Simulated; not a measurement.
Input (RI-MP2/aug-cc-pVQZ):
A basis named .json is the Basis Set Exchange file of that set.

Input:
```yaml
crystal:
  periodic: [false, false, false]
  atoms:
    - {symbol: Ga, position_ang: [-0.17235545, -0.10141226, 0.00281224]}
    - {symbol: F, position_ang: [-1.61889575, -0.95254242, 0.02641472]}
    - {symbol: F, position_ang: [0.63186035, 1.44430545, -0.48414334]}
    - {symbol: F, position_ang: [1.58070417, -0.14245412, 0.44804202]}
basis:
  gaussian:
    orbitals: aug-cc-pVQZ
    fitting: {mean_field: def2-universal-jkfit, correlation: aug-cc-pVQZ-RIFIT.json}
total_charge: 1
magnetization: {spin_polarized: true, initial_magnetization: 1}
correlation: {method: mp2, electrons: outside_noble_gas}
```

End of the output:

```
integrals: 0.57 GiB planned
497 factors; integrals over basis functions are off by at most 1.4e0 eV
mean field: 1.24 GiB planned
mean field evaluation 1: about -60440.9515 eV, gradient 4.5e1 eV
mean field evaluation 2: about -60444.2020 eV, gradient 3.3e1 eV
mean field evaluation 4: about -60446.9147 eV, gradient 1.7e0 eV
mean field evaluation 8: about -60446.9555 eV, gradient 2.3e-1 eV
mean field evaluation 16: about -60446.9609 eV, gradient 2.4e-3 eV
mean field evaluation 32: about -60446.8854 eV, gradient 2.6e0 eV
mean field evaluation 64: about -60445.0342 eV, gradient 3.5e0 eV
mean field -60447.12635563 eV, -2221.3909210355 hartree, gradient 2.7e-6 eV, S^2 0.765032; 10 other end points of the search recorded, 0 dependent functions left out
17 core orbitals not correlated, not the lowest: weight in the atoms' cores, before any rotation towards them, 0.899 or more for the frozen orbitals, at most 0.085 for the correlated occupied ones
766 factors; their error is unknown
reference -60447.12635563 eV, -2221.3909210355 hartree; 12, 11 occupied and 304, 305 virtual orbitals, 766 factors
second order -23.60730024 eV of doubles, -0.00000000 eV of singles
Total energy: -60470.73365587 eV, -2222.2584733177 hartree
```
